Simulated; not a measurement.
Someone proposes this structure and relaxes it. CH4Si2, drawn as [SiH]#C[SiH3].

```xyz
7

C      0.5734     0.0603     0.1436
Si    -1.1786    -0.1240    -0.2952
Si     2.0682     0.2176     0.5181
H     -1.8682     1.1603    -0.1026
H     -1.2890    -0.5352    -1.7026
H     -1.7929    -1.1458     0.5653
H      3.4872     0.3669     0.8735
```
Charge 0, spin multiplicity 1.

Calculation: PBE-D3(BJ)/def2-TZVP, restricted as run.

After 5 energy evaluations the energy has fallen by 13.57 kJ/mol and the intended bonds are there. The end point (C3v): saddle of order 2, 304i, 304i cm⁻¹. The lowest imaginary mode moves mainly H7. The symmetry of the start probably held the run here.
Followed downhill from there, the structure relaxes by a further 16.47 kJ/mol and now the bonds are those of the previous point (now against before: C–Si 1.66/1.83 against 1.62/1.82 Å; sorted bond angles differing by up to 52°). The end point (Cs): minimum.

Final geometry:
```xyz
7

C      0.5931    -0.0062     0.2827
Si    -1.1427    -0.1210    -0.2842
Si     2.1526     0.5544     0.2618
H     -1.8810     1.1752    -0.1584
H     -1.2616    -0.6071    -1.6950
H     -1.7969    -1.1252     0.6171
H      3.2859     0.1751     1.1596
```

Another start of this set ends 176.4 kJ/mol lower at this level (bonds 1 C–H, 2 C–Si, 4 H–Si, 1 Si–Si; Cs). Bonds are judged by distance (1.2 times the sum of covalent radii, 1.32 for bridging hydrogen, 1.5 where pieces are held stiffly; atoms across a flat four-ring of two O, N, S or halogen bridges, and doubly bridged s-block atoms, are not joined).

The first relaxation and Hessian took very roughly 90 core-seconds.
